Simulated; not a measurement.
Results of a calculation; reference values are marked as such.
Cf LV, configuration [Kr] 4d8 (the NIST ground configuration).

Code: a radial shooting solver on a logarithmic mesh with Libxc functionals. Model: non-relativistic Kohn-Sham, PBE, spin-polarised, spherical densities, point nucleus; open shells are filled with parallel spins first (spin-orbit coupling, left out, can overturn this in heavy ions); relativity is left out, which matters for an element this heavy.

Energy parts (eV):
| part | energy |
|---|---|
| total | -753774.26 |
| kinetic | 753702.44 |
| electron-nucleus | -1653276.99 |
| Hartree | 155758.14 |
| exchange-correlation | -9957.84 |

Orbitals (lengths in bohr, moments of r in powers of bohr):
[
 {"orbital": "1s up", "occ.": "1", "eigenvalue (eV)": "-117326.2", "<r^2>": "0.0003177", "<r>": "0.01542", "<1/r>": "97.44", "<r^4>": "2.540e-07"},
 {"orbital": "1s down", "occ.": "1", "eigenvalue (eV)": "-117326.1", "<r^2>": "0.0003177", "<r>": "0.01542", "<1/r>": "97.44", "<r^4>": "2.540e-07"},
 {"orbital": "2s up", "occ.": "1", "eigenvalue (eV)": "-22903.89", "<r^2>": "0.004852", "<r>": "0.06438", "<1/r>": "23.17", "<r^4>": "0.00003924"},
 {"orbital": "2s down", "occ.": "1", "eigenvalue (eV)": "-22900.30", "<r^2>": "0.004852", "<r>": "0.06438", "<1/r>": "23.18", "<r^4>": "0.00003924"},
 {"orbital": "2p up", "occ.": "3", "eigenvalue (eV)": "-22293.13", "<r^2>": "0.003557", "<r>": "0.05425", "<1/r>": "23.22", "<r^4>": "0.00002424"},
 {"orbital": "2p down", "occ.": "3", "eigenvalue (eV)": "-22290.34", "<r^2>": "0.003556", "<r>": "0.05425", "<1/r>": "23.22", "<r^4>": "0.00002423"},
 {"orbital": "3s up", "occ.": "1", "eigenvalue (eV)": "-7869.130", "<r^2>": "0.02822", "<r>": "0.1575", "<1/r>": "9.308", "<r^4>": "0.001166"},
 {"orbital": "3s down", "occ.": "1", "eigenvalue (eV)": "-7867.218", "<r^2>": "0.02820", "<r>": "0.1575", "<1/r>": "9.311", "<r^4>": "0.001164"},
 {"orbital": "3p up", "occ.": "3", "eigenvalue (eV)": "-7577.254", "<r^2>": "0.02561", "<r>": "0.1490", "<1/r>": "9.269", "<r^4>": "0.0009996"},
 {"orbital": "3p down", "occ.": "3", "eigenvalue (eV)": "-7575.427", "<r^2>": "0.02559", "<r>": "0.1490", "<1/r>": "9.271", "<r^4>": "0.0009982"},
 {"orbital": "3d up", "occ.": "5", "eigenvalue (eV)": "-7038.772", "<r^2>": "0.01920", "<r>": "0.1288", "<1/r>": "9.198", "<r^4>": "0.0006223"},
 {"orbital": "3d down", "occ.": "5", "eigenvalue (eV)": "-7036.141", "<r^2>": "0.01920", "<r>": "0.1288", "<1/r>": "9.198", "<r^4>": "0.0006218"},
 {"orbital": "4s up", "occ.": "1", "eigenvalue (eV)": "-3701.936", "<r^2>": "0.1072", "<r>": "0.3091", "<1/r>": "4.668", "<r^4>": "0.01580"},
 {"orbital": "4s down", "occ.": "1", "eigenvalue (eV)": "-3695.704", "<r^2>": "0.1073", "<r>": "0.3092", "<1/r>": "4.664", "<r^4>": "0.01584"},
 {"orbital": "4p up", "occ.": "3", "eigenvalue (eV)": "-3565.640", "<r^2>": "0.1046", "<r>": "0.3043", "<1/r>": "4.618", "<r^4>": "0.01531"},
 {"orbital": "4p down", "occ.": "3", "eigenvalue (eV)": "-3559.278", "<r^2>": "0.1047", "<r>": "0.3045", "<1/r>": "4.615", "<r^4>": "0.01534"},
 {"orbital": "4d up", "occ.": "5", "eigenvalue (eV)": "-3320.654", "<r^2>": "0.09692", "<r>": "0.2914", "<1/r>": "4.521", "<r^4>": "0.01364"},
 {"orbital": "4d down", "occ.": "3", "eigenvalue (eV)": "-3313.990", "<r^2>": "0.09702", "<r>": "0.2915", "<1/r>": "4.519", "<r^4>": "0.01367"}
]

The highest occupied level is 4d down at -3314.0 eV. The density falls to 0.001 e/bohr^3 at r = 0.84 bohr. Spin moment in Bohr magnetons: 2. Summed over all electrons, <r^2> = 2.052 bohr^2, which gives a Langevin (diamagnetic) susceptibility term of -1.63 x 10^-6 cm^3/mol. Virial ratio -V/T = 2.00010. The spin density at the nucleus is -3.528 e/bohr^3 (1s -0.801, 2s -3.459, 3s -4.978, 4s 5.710).

The calculation behind this took 0.17 s on one thread (processor not recorded).
